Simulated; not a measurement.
Kinetic energies: the exact non-interacting value of the Kohn-Sham orbitals and orbital-free approximations, in hartree. Species: Nb38+ [He] 2s1; Cd [Kr] 4d10 5s2; Cn [Rn] 5f14 6d10 7s2; Cs [Xe] 6s1. Calculated with a radial shooting solver on a logarithmic mesh with Libxc functionals: non-relativistic Kohn-Sham, exchange-only B88, spin-polarised, spherical densities, point nucleus. Every spin shell is full or empty, so the densities are truly spherical. Functionals are evaluated on that one density, not self-consistently.

| functional | Nb38+ | Cd | Cn | Cs |
|---|---|---|---|---|
| exact | 1849.43 | 5465.19 | 40937.9 | 7553.92 |
| Thomas-Fermi | 1665.2 | 5172.7 | 39246 | 7163.4 |
| von Weizsacker | 1709.1 | 2301.3 | 12934 | 3042.5 |
| TF + vW | 3374.3 | 7474.0 | 52181 | 10206 |
| TF + vW/9 | 1855.1 | 5428.4 | 40684 | 7501.5 |
| LC94 | 1851.5 | 5469.3 | 40955 | 7557.3 |
| Perdew 92 | 1855.5 | 5428.9 | 40686 | 7502.1 |
| LKT | 2855.1 | 6530.2 | 46681 | 8949.2 |
| DePristo-Kress | 1846.0 | 5460.8 | 40856 | 7544.2 |
| Ernzerhof | 1907.2 | 5444.0 | 40755 | 7521.2 |

Timing: 4 timed runs behind this took 0.06 to 0.34 s of wall time each, on one thread (processor not recorded).
